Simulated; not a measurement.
Reactions of BF2HSe (`FB(F)[SeH]`).

Isolated molecules relaxed with PBE0-D4/def2-TZVP; ΔE leaves out vibrations. CCSD(T)/CBS adds triple-zeta CCSD(T) − MP2 to the extrapolated MP2 energy (def2 sets, frozen cores). This one scheme is used for every species, atoms too. Functionals use def2-TZVPP. B3LYP here is the variant with VWN-RPA as its local correlation; programs differ in this. No spin–orbit coupling; open shells (•) take unrestricted orbitals. Spin–orbit coupling would lower the free atoms: a little for B, F; clearly for Se. Bonds to Br, Se are less sure, by a few kJ/mol each and by 10 to 20 or more in all where they break to atoms, as the def2 sets lack core-valence functions. Scalar relativity is left out up to krypton. One conformer a species, not always the lowest. Close contacts that the SMILES don't draw, and that count in the energies: Se···B 2.35 Å in `CBC[SeH]`.

```tsv
reaction	PBE0-D4 (kJ/mol)	B3LYP-D4 (kJ/mol)	r2SCAN-D4 (kJ/mol)	CCSD/CBS(def2) (kJ/mol)	CCSD(T)/CBS(def2) (kJ/mol)
`FB(F)[SeH]` + `CBCO` → `CBC[SeH]` + `OB(F)F`	-152	-149	-153	-154	-158
`FB(F)[SeH]` + `N[SiH3]` → `FB(F)N[SiH3]` + H₂Se	-59	-64	-59	-64	-61
`FB(F)[SeH]` + `F[SiH3]` → `F[SiH2][SeH]` + `FBF`	-18	-17	-15	-20	-19
`FB(F)[SeH]` → B• + 2 F• + H• + Se•	1976	1966	2000	1941	1978
`FB(F)[SeH]` + `Br[SiH2]Br` → `[SeH][SiH2]Br` + `FB(F)Br`	16	18	18	19	18
`FB(F)[SeH]` + `C[SiH2]C(N)F` → `C[SiH2]B(F)F` + `NC(F)[SeH]`	105	107	109	111	110
`FB(F)[SeH]` + `[AlH3]` → `[AlH2][SeH]` + `FBF`	-80	-80	-80	-86	-85
`FB(F)[SeH]` → `F[B]F`• + `[SeH]`•	402	392	395	405	415
`FB(F)[SeH]` + `CCO` → `CCOB(F)F` + H₂Se	-77	-85	-80	-84	-81
`FB(F)[SeH]` + `CC1N[SiH2]1` → `C[Se]B(F)F` + `C1N[SiH2]1`	11	10	10	11	10
```

Largest T1 diagnostic: 0.015, for `F[B]F`•.

Wall times of runs on species here (2 to 13 atoms): PBE0-D4/def2-TZVPP single point (25 runs), 0.35 to 4.5 s each; r2SCAN-D4/def2-TZVPP single point (25 runs), 0.85 to 7.5 s each; PBE0-D4/def2-TZVP relaxation (25 runs), 1.1 to 57 s each; PBE0-D4/def2-TZVP vibrational analysis (23 runs), 4.5 s to 4.2 min each. They ran on 2 to 4 threads of various AMD EPYC, Arm Neoverse and Intel Xeon processors (where recorded). Some hosts were shared, and the program was a development build.
